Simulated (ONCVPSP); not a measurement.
**polonium (Po): ONCV pseudisation with PBE, scalar-relativistic reference atom.**

ONCVPSP 4.0.1 input, shortened (lines: element, Z, core and valence counts, functional; n l f; lmax; l rc ep ncon nbas qcut; lloc lpopt rc5 dvloc0; l nproj debl; icmod fcfact rcfact), PBE, scalar-relativistic:

```
  Po 84.00   13    2        4      upf
    1    0    2.00
    2    0    2.00
    2    1    6.00
    3    0    2.00
    3    1    6.00
    3    2   10.00
    4    0    2.00
    4    1    6.00
    4    2   10.00
    4    3   14.00
    5    0    2.00
    5    1    6.00
    5    2   10.00
    6    0    2.00
    6    1    4.00
    1
    0    1.45    0.00    4    7    5.40
    1    1.95    0.00    5    9    4.40
    0    5    1.45    0.00
    0    0    2.00
    1    2    1.00
    4    0.50    0.00
```

All-electron outer shells of the reference configuration (PBE, scalar-relativistic, ld1.x):

```json
{"shell": "5p", "level (eV)": "-106.19", "outermost node (bohr)": "0.47", "outermost maximum (bohr)": "0.83"}
{"shell": "5d", "level (eV)": "-33.23", "outermost node (bohr)": "0.50", "outermost maximum (bohr)": "0.99"}
{"shell": "6s", "level (eV)": "-16.91", "outermost node (bohr)": "0.96", "outermost maximum (bohr)": "1.79"}
{"shell": "6p", "level (eV)": "-5.62", "outermost node (bohr)": "1.11", "outermost maximum (bohr)": "2.30"}
```

**Question.** Is a potential produced?

**Answer.** No. ONCVPSP 4.0.1 stopped with "optimize: ERROR ps0norm > uunorm, code will stop": the continuity conditions at rc already need more norm inside rc than the all-electron wave has, so norm conservation cannot be met. It happened in the s channel.

The ONCVPSP run behind this lasted 0.28 s of wall time on one thread (processor not recorded).
